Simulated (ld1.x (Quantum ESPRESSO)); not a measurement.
Fr (Z = 87): TM pseudisation with PBE, non-relativistic reference atom.

```
Element                 : francium
Generator               : ld1.x (Quantum ESPRESSO) 7.5
Type                    : norm-conserving Troullier–Martins (Kleinman–Bylander form)
Functional              : PBE
Relativity              : non-relativistic
Frozen core             : [Xe] 4f14 5d10
Valence charge          : 9
Reference configuration : 6s2 6p6 6d0 7s0.5 7p0.5
Partial waves           : 6s (bound): rc 2.55 bohr; 6d (bound, empty): rc 3.40 bohr; 6p (bound): rc 3.10 bohr
Local potential         : the p channel
Core correction         : none
```

Occupied shells without a wave of their own: 7p, 7s. They enter only through the test configuration that unscreens the potential.

All-electron outer shells of the reference configuration (PBE, non-relativistic, ld1.x):

| shell | level (eV) | outermost node (bohr) | outermost maximum (bohr) |
| --- | --- | --- | --- |
| 5p | -135.94 | 0.47 | 0.82 |
| 5d | -64.73 | 0.47 | 0.90 |
| 6s | -23.28 | 0.99 | 1.77 |
| 6p | -13.11 | 1.05 | 2.01 |
| 7s | -2.21 | 2.38 | 5.19 |
| 6d | -1.13 | 1.26 | 3.19 |
| 7p | -1.05 | 2.84 | 7.09 |

(1) Does the generator finish with these settings?

Results:

(1) No. ld1.x (Quantum ESPRESSO) 7.5 stopped with "run_pseudo: Errors in PS-KS equation": the pseudo-atom solver did not find the valence states with the expected number of nodes, which is the usual sign of a ghost state. Before that it printed "Warning: n=3, l=1 expected 1 nodes, found 0".

Run time: the run behind this lasted 0.51 s of wall time on one thread (processor not recorded).
